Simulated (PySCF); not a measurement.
Species: C2H10BOP.
Numbering: `[CH3:1][CH2:2][O:3][BH2-:4][PH3+:5]` (hydrogens: H6, H7, H8 on C1; H9, H10 on C2; H11, H12 on B4; H13, H14, H15 on P5)

All values: PBE0/pcSseg-1 and B3LYP/def2-SVPD (PySCF, non-relativistic), on one gas-phase PBE0-D3(BJ)/def2-SVP geometry that isn't relaxed in the solvent. The solvent is an IEF-PCM continuum (Bondi radii, 1.10 Å for H, scaled by 1.2). Only the electrostatic response of the medium enters.

Gas phase at PBE0/pcSseg-1: HOMO -6.44 eV, LUMO 0.25 eV, dipole 3.60 D.

**Question.** What does the continuum do to the energy, the frontier levels and the dipole at PBE0/pcSseg-1 in acetone and methanol?

**Answer.** 
```json
{"solvent": "acetone", "ε": "20.49", "E(solvent) − E(gas) (kcal/mol)": "-7.82", "polarisation term (kcal/mol)": "-9.37", "distortion of the solute (kcal/mol)": "1.55", "HOMO (eV)": "-6.75", "LUMO (eV)": "0.75", "dipole (D)": "4.65"}
{"solvent": "methanol", "ε": "32.61", "E(solvent) − E(gas) (kcal/mol)": "-8.06", "polarisation term (kcal/mol)": "-9.71", "distortion of the solute (kcal/mol)": "1.65", "HOMO (eV)": "-6.76", "LUMO (eV)": "0.76", "dipole (D)": "4.68"}
```

Polarisation term: ½ Σ q·V over the induced surface charges. Distortion: the rise of the solute's own energy as its density leaves the gas-phase optimum. From acetone to methanol the lowering changes by a factor 1.03, Onsager's factor (ε − 1)/(2ε + 1) by 1.03 and ε itself by 1.6.

**Question.** Which radius a makes the point-dipole formula ΔE = −[(ε − 1)/(2ε + 1)]·μ²/a³ give the value in methanol, with the gas-phase dipole?

**Answer.** μ = 1.417 au and |ΔE| = 0.01284 Eh give a = 2.23 Å; the farthest nucleus lies 3.81 Å from the centroid of the nuclei, so such a sphere wouldn't even hold the nuclei. The formula assumes a rigid point dipole at the centre of a sphere.

Gas phase at B3LYP/def2-SVPD: HOMO -6.35 eV, LUMO -0.18 eV, dipole 3.42 D.

**Question.** What does the continuum do to the energy, the frontier levels and the dipole at B3LYP/def2-SVPD in acetone and methanol?

**Answer.** 
| solvent | ε | E(solvent) − E(gas) (kcal/mol) | polarisation term (kcal/mol) | distortion of the solute (kcal/mol) | HOMO (eV) | LUMO (eV) | dipole (D) |
| --- | --- | --- | --- | --- | --- | --- | --- |
| acetone | 20.49 | -7.17 | -8.73 | 1.56 | -6.60 | 0.25 | 4.48 |
| methanol | 32.61 | -7.39 | -9.05 | 1.66 | -6.61 | 0.25 | 4.51 |

The atom shares or the degeneracy of the LUMO differ from the gas phase in acetone and methanol, so that column needn't follow one orbital.

**Question.** How does the static polarisability (B3LYP/def2-SVPD, frozen core, with the continuum's full static response) change?

**Answer.** 
| medium | isotropic (au) | principal values (au) | ⟨r²⟩ of the electrons (bohr²) |
| --- | --- | --- | --- |
| gas | 78.5 | 67.0, 72.5, 96.1 | 933.2 |
| acetone | 103.1 | 93.9, 97.3, 118.2 | 930.5 |
| methanol | 104.1 | 95.2, 98.3, 119.0 | 930.4 |

The isotropic value in methanol is 1.33 times the gas-phase one; no cavity-field correction is applied. ⟨r²⟩ is taken about the centre of nuclear charge.

Conformer computed: `[CH3:1][CH2:2][O:3][BH2-:4][PH3+:5]`: C1–C2–O3–B4 178°, C2–O3–B4–P5 -176°.

Wall times with 15 atoms in the input: TDDFT B3LYP/def2-SVPD (3 runs), 22 to 27 s each; PBE0/pcSseg-1 NMR shielding (3 runs), 12 to 27 s each. They ran on one thread of Arm Neoverse V1 or Intel Xeon Platinum 8259CL. This isn't a like-for-like benchmark. The hosts were shared with other jobs.
